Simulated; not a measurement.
The numbers below are computed, except where a source is named.
Sc IV, 18 electrons, occupied as [Ar]. Level of theory: non-relativistic Kohn-Sham, XLYP, spin-polarised, spherical densities, point nucleus (a radial shooting solver on a logarithmic mesh with Libxc functionals).

Local quantities along the radius. ELF = 1/(1 + alpha^2) is the electron localisation function; alpha = (tau - tau_W)/tau_unif compares the Pauli kinetic energy density with that of the uniform gas (summed over spins); -r V(r) is the screened charge that the Kohn-Sham potential of spin up presents (atomic units).

| r (bohr) | ELF | alpha | -r V(r) |
|---|---|---|---|
| 0.002688 | 1.000 | 0.01295 | 20.86 |
| 0.003389 | 1.000 | 0.01348 | 20.81 |
| 0.004274 | 1.000 | 0.01417 | 20.75 |
| 0.005434 | 1.000 | 0.01513 | 20.68 |
| 0.006853 | 1.000 | 0.01640 | 20.58 |
| 0.008642 | 1.000 | 0.01816 | 20.46 |
| 0.0109 | 1.000 | 0.02065 | 20.30 |
| 0.01385 | 0.999 | 0.02446 | 20.10 |
| 0.01747 | 0.999 | 0.03010 | 19.86 |
| 0.02204 | 0.998 | 0.03914 | 19.56 |
| 0.02801 | 0.997 | 0.05521 | 19.18 |
| 0.03533 | 0.993 | 0.08394 | 18.73 |
| 0.04455 | 0.980 | 0.1412 | 18.20 |
| 0.05664 | 0.931 | 0.2715 | 17.55 |
| 0.07142 | 0.763 | 0.5572 | 16.81 |
| 0.09007 | 0.447 | 1.113 | 15.97 |
| 0.1136 | 0.268 | 1.654 | 15.01 |
| 0.1444 | 0.337 | 1.401 | 13.94 |
| 0.1821 | 0.598 | 0.8207 | 12.85 |
| 0.2297 | 0.795 | 0.5075 | 11.69 |
| 0.292 | 0.851 | 0.4189 | 10.45 |
| 0.3682 | 0.758 | 0.5646 | 9.279 |
| 0.4643 | 0.312 | 1.484 | 8.148 |
| 0.5903 | 0.115 | 2.770 | 7.011 |
| 0.7444 | 0.469 | 1.064 | 6.138 |
| 0.9388 | 0.848 | 0.4235 | 5.320 |
| 1.184 | 0.888 | 0.3557 | 4.586 |
| 1.505 | 0.817 | 0.4733 | 4.033 |
| 1.898 | 0.574 | 0.8611 | 3.689 |
| 2.394 | 0.179 | 2.144 | 3.560 |
| 3.043 | 0.015 | 8.058 | 3.558 |
| 3.838 | 0.000 | 47.88 | 3.157 |

On this mesh the ELF has minima near r = 0.11, 0.59 bohr, which separate the shells, and maxima near 0.29 (0.85), 1.2 (0.89).

Time and hardware: the calculation behind this took 0.15 s of wall time on one thread (processor not recorded).
